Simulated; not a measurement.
Problem. Charge is removed step by step from the 6s down level of neutral plutonium, starting from [Xe] 4f14 5d10 5f6 6s(up 1, down 1) 6p6 7s2. Calculated with a radial shooting solver on a logarithmic mesh with Libxc functionals: scalar-relativistic Kohn-Sham, BLYP, spin-polarised, spherical densities, point nucleus; open shells are filled with parallel spins first (spin-orbit coupling, left out, can overturn this in heavy ions). At the starting occupation the eigenvalue is -46.764 eV. Estimate the energy to remove one whole electron from this level, the eigenvalue at the end, and how far E(n) bends from a straight line.

Solution. Delta-SCF 51.638 eV; final eigenvalue -56.960 eV; the deviation from the straight line is -1.280 eV at 0.5 electron removed, the largest on the grid computed. Slater's transition state (half an electron removed) gives 51.618 eV. Integrating minus the eigenvalue over the occupation (Janak's theorem) gives 51.698 eV. In this scalar-relativistic scheme the density is built from large components alone, so the theorem holds only approximately. The mean slope of the eigenvalue, de/dn, is 10.2 eV per electron.

Timing: 5 timed runs behind this needed 0.47 to 0.5 s of wall time each (median 0.47 s), on one thread (processor not recorded).
